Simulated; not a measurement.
A set of 12 reactions (ligand exchange), with CCSD(T)/CBS values in kJ/mol:

```csv
reaction,ΔE
`CO[SiH](O)[SiH3]` + H–F → `CO[SiH](F)[SiH3]` + H₂O,-43.2
`BN(C)C=C` + `CCCO` → `BOCCC` + `C=CNC`,10.8
`C[SiH](F)[O][AlH2]` + `NCS` → `NC[S][AlH2]` + `C[SiH](O)F`,49.3
`C[O][SbH][NH2]` + `CCO` → `CC[O][SbH][O]C` + NH₃,-33.8
`C[NH][GeH]([F])[O]C` + HCl → `C[NH][GeH]([Cl])[O]C` + H–F,-8.2
`C=N[SiH](O)Br` + `O[SiH3]` → `O[SiH](Br)O[SiH3]` + `C=N`,-83.8
`[SiH3][O][In]([SH])[Cl]` + `O[SiH2][SiH3]` → `[SiH3]O[SiH2][SiH3]` + `[OH][In]([SH])[Cl]`,-3.9
`C[B](F)[GeH3]` + `CC(=O)O` → `CB(F)OC(C)=O` + GeH₄,-125.1
`BN(C)C=C` + `[NH2][Al]([F])[SH]` → `B[NH][Al]([F])[SH]` + `C=CNC`,39.1
`C=[C]([AlH2])C(C)=N` + `N=C[SeH]` → `[AlH2]/[N]=C\[SeH]` + `C=CC(C)=N`,-92.3
`BP[SiH](C)F` + `C=CS` → `BSC=C` + `C[SiH](F)P`,-63.3
`COB(F)OC` + HBr → `COB(Br)OC` + H–F,55.0
```

Gas-phase electronic energies from the program, PBE0-D4/def2-TZVP geometries. CCSD(T)/CBS adds triple-zeta CCSD(T) − MP2 to the extrapolated MP2 energy (def2 sets, frozen cores). This one scheme is used for every species. Functionals use def2-TZVPP. B3LYP here is the variant with VWN-RPA as its local correlation; programs differ in this. def2 core potentials past Kr. For Br, Ge, In, Sb, Se outer-core shells are correlated without core-valence functions, which leaves a few kJ/mol of doubt a bond. Scalar relativity is left out up to krypton. One conformer a species, not always the lowest. Close contacts that the SMILES don't draw, and that count in the energies: H···Al 2.02 Å in `B[NH][Al]([F])[SH]`.

Q: Give the mean, mean absolute and largest difference (level minus CCSD(T)/CBS, kJ/mol) for: PBE-D4, PBE0-D4, ωB97M-V, B2PLYP, PBE, r2SCAN, B3LYP, HF/def2-TZVPP, CCSD/def2-TZVPP, HF/def2-QZVPP, SCS-MP2/def2-QZVPP, HF/CBS(def2), MP2/CBS(def2), CCSD/CBS(def2). (An estimate is asked.)

A: Computed: 
```
             level  mean  mean absolute  largest
            PBE-D4  -0.6            6.0    -14.7
           PBE0-D4  -0.3            4.7    -10.0
           ωB97M-V   0.1            3.5      9.9
            B2PLYP   0.4            5.1     12.8
               PBE   0.4            7.6     14.8
            r2SCAN  -0.8            5.4     11.7
             B3LYP   0.9            7.5     20.4
     HF/def2-TZVPP   1.5           12.2     32.6
   CCSD/def2-TZVPP   1.5            3.5     10.7
     HF/def2-QZVPP   1.4           12.9     33.4
SCS-MP2/def2-QZVPP   0.1            2.4      6.3
      HF/CBS(def2)   1.4           13.0     33.5
     MP2/CBS(def2)  -1.1            2.9    -10.4
    CCSD/CBS(def2)   0.6            1.9      4.8
```

The largest T1 diagnostic in the set is 0.015, for `[OH][In]([SH])[Cl]` (customary mark 0.02).

CCSD(T)/CBS is a level of theory with its own doubt, and the functionals carry their triple-zeta basis error, so these figures describe this set and don't rank the functionals.

Wall times of runs on species here (2 to 15 atoms): PBE-D4/def2-TZVPP single point (44 runs), 0.2 to 6.5 s each on 2 to 4 threads, plus one NVIDIA H100 GPU for 5 of the runs; wB97M-V/def2-TZVPP single point (44 runs), 0.55 to 23 s each on 2 to 4 threads, plus one NVIDIA H100 GPU for 5 of the runs; MP2/def2-QZVPP single point (35 runs), 3.6 to 68 s each on 2 to 4 threads, plus one NVIDIA H100 GPU for 6 of the runs; PBE0-D4/def2-TZVP vibrational analysis (32 runs), 0.8 s to 4.1 min each on 2 to 4 threads, plus one NVIDIA H100 GPU for one of the runs. They ran on various AMD EPYC, Arm Neoverse and Intel Xeon processors (where recorded). Some hosts and some GPUs were shared with other jobs. The program was a development build.
